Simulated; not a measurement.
Reactions of `B[CH]([GeH3])C=N`.

Program: an electronic-structure code. Geometries: PBE0-D4/def2-TZVP. ΔE: electronic, gas phase. CCSD(T)/CBS is the MP2 limit (def2-TZVPP, def2-QZVPP) plus CCSD(T) − MP2 in def2-TZVPP, frozen cores. This one scheme is used for every species. Functionals use def2-TZVPP. For Ge outer-core shells are correlated without core-valence functions, which leaves a few kJ/mol of doubt a bond. Scalar relativity is left out up to krypton. Each species was taken in one conformer, which may not be the lowest.

```csv
reaction,MP2/CBS(def2) (kJ/mol),r2SCAN-D4 (kJ/mol),PBE0-D4 (kJ/mol),CCSD(T)/CBS(def2) (kJ/mol)
`B[CH]([GeH3])C=N` + `C1=CN1` → `[GeH3][N]1C=C1` + `BCC=N`,30,28,32,29
`B[CH]([GeH3])C=N` + `C[SiH2]N` → `C[SiH2][NH][GeH3]` + `BCC=N`,8,7,7,4
`B[CH]([GeH3])C=N` + `N=CF` → `N=CN=CF` + `B[CH2][GeH3]`,12,2,5,9
`B[CH]([GeH3])C=N` + `CNC` → `C[N](C)[GeH3]` + `BCC=N`,17,18,20,15
`B[CH]([GeH3])C=N` + `NBO` → `N=COBN` + `B[CH2][GeH3]`,8,-4,-2,4
`B[CH]([GeH3])C=N` + `[OH][GeH3]` → `[GeH3][O][GeH3]` + `BCC=N`,-12,-16,-11,-16
`B[CH]([GeH3])C=N` + `SS` → `S[S][GeH3]` + `BCC=N`,-30,-35,-35,-31
`B[CH]([GeH3])C=N` + CH₃NH₂ → `C[NH][GeH3]` + `BCC=N`,20,17,19,17
```

Largest T1 diagnostic: 0.014, for `N=CN=CF`.

Wall times of runs on species here: PBE0-D4/def2-TZVP vibrational analysis (18 runs), 11 s to 3.4 min each. They ran on 2 to 4 threads of various Arm Neoverse and Intel Xeon processors (where recorded). Some shared hosts; development build.
